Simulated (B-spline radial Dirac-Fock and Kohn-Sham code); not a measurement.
**What relativity does to the binding energies of Pa⁴⁺**

System: the Pa⁴⁺ ion in the configuration [Rn] 5f1.

Both columns are ΔSCF binding energies of the configuration average from a radial B-spline solver: non-relativistic Hartree-Fock with a point nucleus, and Dirac-Fock with a finite nucleus and the Coulomb interaction alone, averaged over the two j levels with weights 2j+1.

| shell | Hartree-Fock (eV) | Dirac-Fock (eV) | shift (eV) | shift (%) |
| --- | --- | --- | --- | --- |
| 1s | 98825.5 | 113347.3 | +14521.84 | +14.69 |
| 2s | 17263.5 | 21257.5 | +3993.98 | +23.14 |
| 2p | 16670.3 | 18040.3 | +1369.99 | +8.22 |
| 3s | 4416.8 | 5439.2 | +1022.31 | +23.15 |
| 3p | 4128.3 | 4517.6 | +389.28 | +9.43 |
| 3d | 3595.0 | 3562.5 | -32.49 | -0.90 |
| 4s | 1169.9 | 1442.9 | +273.06 | +23.34 |
| 4p | 1036.3 | 1133.5 | +97.19 | +9.38 |
| 4d | 789.2 | 774.5 | -14.67 | -1.86 |
| 4f | 446.0 | 407.6 | -38.42 | -8.62 |
| 5s | 297.2 | 359.4 | +62.26 | +20.95 |
| 5p | 243.6 | 260.7 | +17.15 | +7.04 |
| 5d | 148.5 | 140.7 | -7.86 | -5.29 |
| 5f | 50.34 | 42.61 | -7.73 | -15.35 |
| 6s | 78.24 | 90.45 | +12.21 | +15.61 |
| 6p | 60.08 | 62.40 | +2.32 | +3.86 |

Relativity binds 1s, 2s, 2p, 3s, 3p, 4s, 4p, 5s, 5p, 6s, 6p more strongly, among those listed most of all 4s in relative terms, and 3d, 4d, 4f, 5d, 5f more weakly, because the contracted s and p shells screen the nucleus better.

Values without a named source are computed, but for edge energies of neutral atoms, which are taken from tables.
